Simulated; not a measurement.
Results of a calculation; reference values are marked as such.
All-electron atom: Am+ in [Rn] 5f5 7s1 7p2 (not the ground configuration). Code: a radial shooting solver on a logarithmic mesh with Libxc functionals. Model: Dirac Kohn-Sham, PBE, spin-unpolarised, spherical densities, finite nucleus; open shells fill j = l - 1/2 first; Fermi nuclear charge, rms radius 5.9048 fm.

Normalised radial functions P(r) = r R(r) (large component), r in bohr:

r	6s1/2	5f7/2
0.003125	0.1313	0.0000
0.004338	0.1398	0.0000
0.005974	0.1360	0.0000
0.008294	0.1114	0.0001
0.01142	0.0593	0.0002
0.01573	-0.0228	0.0007
0.02183	-0.1242	0.0023
0.03007	-0.1995	0.0068
0.04174	-0.1846	0.0193
0.05748	-0.0321	0.0494
0.07916	0.1972	0.1137
0.1099	0.2854	0.2311
0.1513	0.0299	0.3829
0.2101	-0.3580	0.4920
0.2893	-0.2760	0.4098
0.3984	0.3193	0.0523
0.5531	0.5580	-0.4854
0.7616	-0.1153	-0.8881
1.057	-0.9227	-0.9542
1.456	-0.9675	-0.7374
2.021	-0.4917	-0.4238
2.784	-0.1326	-0.1845
3.833	-0.0174	-0.0583
5.321	-0.0008	-0.0110
7.328	0.0000	-0.0011
10.17	0.0000	0.0000
14.01	0.0000	0.0000

6s1/2: eigenvalue -67.997 eV, 5 radial nodes at r = 0.0145, 0.0602, 0.155, 0.340, 0.732 bohr, <r> = 1.36 bohr, 90 % of the charge inside 1.92 bohr. 5f7/2 (empty): eigenvalue -19.970 eV, 1 radial node at r = 0.412 bohr, <r> = 1.22 bohr, 90 % of the charge inside 1.93 bohr.

Timing: the calculation behind this took 0.22 s (wall time) on one thread (processor not recorded).
